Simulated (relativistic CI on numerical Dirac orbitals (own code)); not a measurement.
**Cn102+: computed level list**

Method of calculation: Dirac-Coulomb-Breit CI, orbitals from a KLI potential per configuration, model QED, unscaled Slater integrals (own radial code, finite nucleus).

CI space (outside the closed core 1s2): 2s2 2p6, 2s2 2p5 3s, 2s2 2p5 3p, 2s2 2p5 3d, 2s 2p6 3s, 2s2 2p5 4s, 2s 2p6 3p, 2s2 2p5 4p, 2s2 2p4 3s2, 2s2 2p5 4d, 2s2 2p5 4f, 2s 2p6 3d, 2s2 2p4 3s 3p, 2s2 2p5 5s, 2s2 2p4 3s 3d, 2s2 2p5 5p, 2s2 2p4 3p2, 2s2 2p5 5d, 2s2 2p5 5f, 2s2 2p5 5g, 2s2 2p4 3p 3d, 2s2 2p4 3d2, 2s 2p5 3s2, 2s 2p6 4s, 2s 2p6 4p, 2s 2p5 3s 3p, 2s 2p6 4d, 2s 2p6 4f, 2s 2p5 3s 3d, 2s 2p5 3p2, 2s 2p5 3p 3d, 2s 2p6 5s, 2s 2p6 5p, 2s 2p6 5d, 2s 2p6 5f, 2s 2p6 5g. Levels of other configurations are missing.

```tsv
No.	Configuration	Term	J	E (10³ cm⁻¹)	%	Next component (%)	Lifetime (s)
41	2s2 2p5 4f	3F	3	239509	50	24 1F	5.90e-16
42	2s2 2p5 4f	3G	5	240351	100		6.34e-16
43	2s2 2p5 4f	1D	2	240384	58	37 3D	6.01e-16
44	2s2 2p5 4f	1F	3	240392	43	41 3D	6.36e-16
45	2s2 2p5 4f	3F	4	240404	72	23 1G	6.36e-16
46	2s 2p6 3s	3S	1	243129	100		5.29e-16
47	2s 2p6 3s	1S	0	243835	99		5.27e-16
48	2s 2p6 3p	3P°	1	245386	67	33 1P°	1.82e-16
49	2s 2p6 3p	3P°	0	245454	100		5.28e-16
50	2s2 2p5 5s	3P°	2	259029	100		2.02e-15
51	2s2 2p5 5s	1P°	1	259051	67	33 3P°	1.41e-15
52	2s2 2p5 5p	3D	2	259470	50	33 1D	1.64e-15
53	2s2 2p5 5p	3P	1	259476	50	30 3S	1.65e-15
54	2s2 2p5 3p	3D	2	263360	50	33 1D	5.79e-15
55	2s2 2p5 3p	3P	1	263386	50	29 3S	6.11e-15
56	2s2 2p5 5p	3D	3	264584	100		5.96e-15
57	2s2 2p5 5p	1P	1	264591	56	37 3S	5.94e-15
58	2s2 2p5 5p	3P	2	264623	67	33 1D	5.87e-15
59	2s2 2p5 5p	1S	0	264756	67	33 3P	5.72e-15
60	2s2 2p5 5d	3P°	0	264992	100		2.12e-15
61	2s2 2p5 5d	3F°	3	264996	53	40 1F°	2.10e-15
62	2s2 2p5 5d	3P°	1	265008	56	38 3D°	1.39e-15
63	2s2 2p5 5d	3D°	2	265026	54	20 1D°	2.12e-15
64	2s2 2p5 3d	3F°	2	265615	75	20 1D°	8.15e-15
65	2s2 2p5 3d	3D°	1	265784	45	30 1P°	1.34e-16
66	2s2 2p5 5d	3F°	4	266024	100		1.75e-15
67	2s2 2p5 5d	1D°	2	266047	47	42 3P°	1.77e-15
68	2s2 2p5 5d	3D°	3	266070	71	27 1F°	1.75e-15
69	2s2 2p5 5d	1P°	1	266165	55	25 3P°	1.42e-16
70	2s2 2p5 5f	3G	4	266225	53	43 1G	1.12e-15
```

Energies count from the lowest computed level; ° marks odd parity; lifetimes are radiative, by E1, M1, E2, M2 decay to levels of this space only.

The mean weight of the leading LS term, summed over parents, in these 30 levels is 68 %, and that of the leading jj configuration (from the same eigenvectors) 99 %, so jj coupling describes them better and the LS labels are nominal.

At this charge energies of transitions that change n are usually good to better than 1 %, and those within a shell (Δn = 0) to a few per cent.

LS names give the leading component of a level, which can be under half, so a name can repeat, a term be missing and a line seem to break the LS rules.

Timing: the calculation behind this took 2.2 s on one thread (processor not recorded).
